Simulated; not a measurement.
**Cost against result**

Saddle point of CH3AlF2O, singlet (CH₃AlF₂O ([CH3][O][Al]([F])[F]) → AlHF₂ ([F][AlH][F]) + CH₂O ([CH2][O]) (still joined by a long Al–O bond); bonds formed: Al1–H4; bonds broken: C3–H4; bonds weakened to dative contacts: Al1–O2), PBE0-D4/def2-TZVP structure:

| atom | x (Å) | y (Å) | z (Å) |
| --- | --- | --- | --- |
| Al1 | -0.8922 | 0.3237 | 0.6050 |
| O2 | 1.0325 | 0.2170 | 0.5359 |
| C3 | 1.0818 | -0.3179 | -0.5811 |
| H4 | -0.9897 | -0.7509 | -0.6197 |
| F5 | -1.3050 | 1.8572 | 0.1625 |
| F6 | -1.2853 | -0.2454 | 2.0971 |
| H7 | 0.8209 | 0.2268 | -1.4973 |
| H8 | 1.5369 | -1.3105 | -0.7024 |

Barriers are electronic and count from the start structure reached by relaxing down the imaginary mode.

Computed with an electronic-structure code (basis: as named in each row); correlated methods freeze the cores. B3LYP uses VWN-RPA correlation. Extrapolation: Hartree–Fock as exp(−7.88 √X), correlation as X^−2.97.

Times are rough, for one single point on 4 threads of a shared host (Arm Neoverse V2).

The estimate by CCSD(T) at an estimated basis limit (MP2 extrapolated from triple and quadruple zeta, plus CCSD(T) − MP2 in triple zeta) is 199.2 kJ/mol.

```json
{"method": "HF", "basis": "STO-3G", "time (s)": "under 1", "barrier (kJ/mol)": "305.7", "method less estimate": "106.5"}
{"method": "SPW92", "basis": "def2-SVP", "time (s)": "under 1", "barrier (kJ/mol)": "173.8", "method less estimate": "-25.3"}
{"method": "PBE-D4", "basis": "STO-3G", "time (s)": "under 1", "barrier (kJ/mol)": "211.3", "method less estimate": "12.1"}
{"method": "PBE-D4", "basis": "def2-SVP", "time (s)": "under 1", "barrier (kJ/mol)": "165.8", "method less estimate": "-33.4"}
{"method": "B3LYP-D4", "basis": "6-31G", "time (s)": "under 1", "barrier (kJ/mol)": "211.0", "method less estimate": "11.8"}
{"method": "PBE0-D4", "basis": "def2-SVP", "time (s)": "under 1", "barrier (kJ/mol)": "184.3", "method less estimate": "-14.9"}
{"method": "SPW92", "basis": "def2-TZVPP", "time (s)": "under 1", "barrier (kJ/mol)": "187.4", "method less estimate": "-11.7"}
{"method": "PBE-D4", "basis": "def2-TZVPP", "time (s)": "1", "barrier (kJ/mol)": "179.2", "method less estimate": "-19.9"}
{"method": "BLYP-D4", "basis": "def2-TZVPP", "time (s)": "1", "barrier (kJ/mol)": "179.4", "method less estimate": "-19.8"}
{"method": "B3LYP-D4", "basis": "def2-TZVPP", "time (s)": "1", "barrier (kJ/mol)": "191.4", "method less estimate": "-7.8"}
{"method": "BHLYP-D4", "basis": "def2-TZVPP", "time (s)": "2", "barrier (kJ/mol)": "202.0", "method less estimate": "2.8"}
{"method": "PBE0-D4", "basis": "def2-TZVPP", "time (s)": "2", "barrier (kJ/mol)": "193.5", "method less estimate": "-5.7"}
{"method": "CAM-B3LYP-D4", "basis": "def2-TZVPP", "time (s)": "2", "barrier (kJ/mol)": "199.7", "method less estimate": "0.5"}
{"method": "CCSD(T)", "basis": "def2-SVP", "time (s)": "2", "barrier (kJ/mol)": "185.2", "method less estimate": "-13.9"}
{"method": "wB97M-V", "basis": "def2-SVP", "time (s)": "2", "barrier (kJ/mol)": "184.1", "method less estimate": "-15.1"}
{"method": "r2SCAN-D4", "basis": "def2-TZVPP", "time (s)": "2", "barrier (kJ/mol)": "185.0", "method less estimate": "-14.2"}
{"method": "RPA on PBE", "basis": "def2-TZVPP", "time (s)": "3", "barrier (kJ/mol)": "188.3", "method less estimate": "-10.9"}
{"method": "r2SCAN0-D4", "basis": "def2-TZVPP", "time (s)": "3", "barrier (kJ/mol)": "196.6", "method less estimate": "-2.6"}
{"method": "B2PLYP", "basis": "def2-TZVPP", "time (s)": "3", "barrier (kJ/mol)": "197.7", "method less estimate": "-1.5"}
{"method": "PBE-QIDH", "basis": "def2-TZVPP", "time (s)": "3", "barrier (kJ/mol)": "204.7", "method less estimate": "5.5"}
{"method": "wB97X-V", "basis": "def2-TZVPP", "time (s)": "4", "barrier (kJ/mol)": "194.3", "method less estimate": "-4.9"}
{"method": "wB97M-V", "basis": "def2-TZVPP", "time (s)": "5", "barrier (kJ/mol)": "193.0", "method less estimate": "-6.2"}
{"method": "B97M-V", "basis": "def2-TZVPP", "time (s)": "6", "barrier (kJ/mol)": "178.6", "method less estimate": "-20.5"}
{"method": "MP2", "basis": "def2-QZVPP", "time (s)": "9", "barrier (kJ/mol)": "211.6", "method less estimate": "12.4"}
{"method": "CCSD(T)", "basis": "def2-TZVPP", "time (s)": "55", "barrier (kJ/mol)": "197.3", "method less estimate": "-1.8"}
```

All methods are single points on the PBE0-D4 structures.

No T1 diagnostic of these runs exceeds 0.017.

Such eliminations are a main way in which metal alkyl precursors decompose in metal-organic vapour deposition.

Labels in which every atom is bracketed show which atoms are joined, not bond orders.
